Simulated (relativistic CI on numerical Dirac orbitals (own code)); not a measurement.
## Forbidden transitions in Hs XC

Method of calculation: Dirac-Coulomb-Breit CI, orbitals from a KLI potential per configuration, QED by a radiative potential, unscaled Slater integrals (own radial code, finite nucleus).

Configuration list (outside the closed core [Ne]): 3s²3p⁶3d, 3s²3p⁵3d², 3s3p⁶3d², 3s²3p⁶4s, 3s²3p⁶4p, 3s²3p⁶4d, 3s²3p⁵3d4s, 3s²3p⁶4f, 3s²3p⁵3d4p, 3p⁶3d³, 3p⁵3d⁴, 3p⁵3d³4s. Double excitations out of closed p, d and f shells are left out; levels of such configurations are missing from the list, as are those of other unlisted configurations, and high levels can miss mixing partners. These lack a partner that the ground configuration has and come out too high: 3s²3p⁵3d4p.

```
λ vac (Å)                   Lower                  Upper  Type   A (s⁻¹)  E lower (eV)  E upper (eV)
   5.2112  3s²3p⁵3d² ⁴G°11/2 [23]  3s²3p⁵3d² ²G°9/2 [53]    M1  6.32e+10       1299.19       3678.37
   5.2365  3s²3p⁵3d² ⁴G°11/2 [23]  3s²3p⁵3d² ⁴D°7/2 [50]    E2  1.11e+10       1299.19       3666.90
   5.2387  3s²3p⁵3d² ²H°11/2 [12]  3s²3p⁵3d² ²H°9/2 [41]    E2  3.65e+09        873.97       3240.67
   5.2387  3s²3p⁵3d² ²H°11/2 [12]  3s²3p⁵3d² ²H°9/2 [41]    M1  6.27e+10        873.97       3240.67
   5.2507    3s²3p⁵3d² ⁴G°9/2 [9]  3s²3p⁵3d² ⁴G°7/2 [37]    M1  5.30e+10        857.90       3219.18
   5.2510   3s²3p⁵3d² ⁴F°9/2 [25]  3s²3p⁵3d² ²G°9/2 [53]    M1  3.09e+10       1317.20       3678.37
   5.2677   3s²3p⁵3d² ⁴F°7/2 [10]  3s²3p⁵3d² ⁴G°7/2 [37]    M1  1.63e+10        865.49       3219.18
   5.2717   3s²3p⁵3d² ²D°5/2 [24]  3s²3p⁵3d² ⁴D°7/2 [50]    M1  1.27e+10       1315.04       3666.90
   5.2766   3s²3p⁵3d² ⁴F°9/2 [25]  3s²3p⁵3d² ⁴D°7/2 [50]    M1  2.65e+10       1317.20       3666.90
   5.2911   3s²3p⁵3d² ²G°7/2 [16]  3s²3p⁵3d² ²H°9/2 [41]    M1  7.22e+09        897.41       3240.67
   5.2963   3s²3p⁵3d² ²G°7/2 [14]  3s²3p⁵3d² ⁴G°7/2 [37]    M1  1.41e+10        878.23       3219.18
   5.3059   3s²3p⁵3d² ²G°9/2 [18]  3s²3p⁵3d² ²H°9/2 [41]    E2  5.07e+09        903.93       3240.67
   5.3059   3s²3p⁵3d² ²G°9/2 [18]  3s²3p⁵3d² ²H°9/2 [41]    M1  2.99e+10        903.93       3240.67
   5.3152   3s²3p⁵3d² ⁴D°5/2 [17]  3s²3p⁵3d² ⁴D°3/2 [39]    M1  4.45e+10        900.96       3233.59
   5.3184   3s²3p⁵3d² ⁴S°3/2 [19]  3s²3p⁵3d² ⁴P°1/2 [40]    M1  4.64e+10        908.28       3239.50
   5.3455   3s²3p⁵3d² ²F°7/2 [28]  3s²3p⁵3d² ²G°9/2 [53]    M1  9.39e+09       1358.94       3678.37
   5.3720   3s²3p⁵3d² ²F°7/2 [28]  3s²3p⁵3d² ⁴D°7/2 [50]    M1  3.34e+10       1358.94       3666.90
   5.4253   3s²3p⁵3d² ²P°1/2 [22]  3s²3p⁵3d² ⁴P°1/2 [40]    M1  2.68e+10        954.22       3239.50
   5.4503   3s²3p⁵3d² ²D°5/2 [30]  3s²3p⁵3d² ⁴D°7/2 [50]    M1  2.61e+10       1392.09       3666.90
   5.4523   3s²3p⁵3d² ²F°5/2 [21]  3s²3p⁵3d² ⁴G°7/2 [37]    M1  1.02e+10        945.20       3219.18
```

Terms are leading LS components. Brackets give the number of a level in order of energy, since labels repeat. The list gives strong lines, with weight on those to low levels, among the lowest 200 of 570 levels, so that lines to higher ones, which can be the strongest, are missing. Levels whose partners in the same complex of configurations lie outside the list can be far off, and so can their lines. Rates are taken at the computed energies, electric ones in the length gauge.

At this charge energies of transitions that change n are usually good to better than 1 %, and those within a shell (Δn = 0) to a few per cent.

LS names give the leading component of a level, which can be under half, so a name can repeat, a term be missing and a line seem to break the LS rules.

Run time: the calculation behind this took 0.49 s of wall time on one thread of Arm Neoverse V2. The host was shared with other jobs, which can slow a run.
